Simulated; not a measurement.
```yaml
crystal:
  periodic: [false, false, false]
  atoms:
    - {symbol: N, position_ang: [0.045069, 1.162060, 1.386606]}
    - {symbol: Si, position_ang: [-0.780027, 0.300228, 0.174317]}
    - {symbol: C, position_ang: [0.505328, -0.774800, -0.723356]}
    - {symbol: O, position_ang: [-0.007558, -1.797904, -1.388627]}
    - {symbol: Se, position_ang: [2.236411, -0.377007, -0.743416]}
    - {symbol: H, position_ang: [0.970998, 1.514908, 1.200908]}
    - {symbol: H, position_ang: [-0.442144, 1.689547, 2.090733]}
    - {symbol: H, position_ang: [-1.828948, -0.553297, 0.787020]}
    - {symbol: H, position_ang: [-1.412110, 1.087983, -0.923906]}
    - {symbol: H, position_ang: [0.712991, -2.251718, -1.860279]}
basis:
  gaussian: {orbitals: aug-cc-pVDZ, fitting: {mean_field: cc-pVTZ-jkfit}}
total_charge: -1
magnetization: {spin_polarized: true, initial_magnetization: 1}
hamiltonian: {xc: {name: HF}}
correlation: {active_space: {window: {electrons: 3, orbitals: 2}}}
```

```sh
$ dft run in.yaml --threads 4 --pin off --events-out ev --progress --plain --max-ram 10444MiB
```

Q: How does the program answer? (An estimate is asked.)

A: The calculation gave: The program refused the input.
```
Error: invalid value for `correlation.active_space`: it starts from restricted Hartree–Fock orbitals; set hamiltonian.xc: hf without magnetization.spin_polarized
```
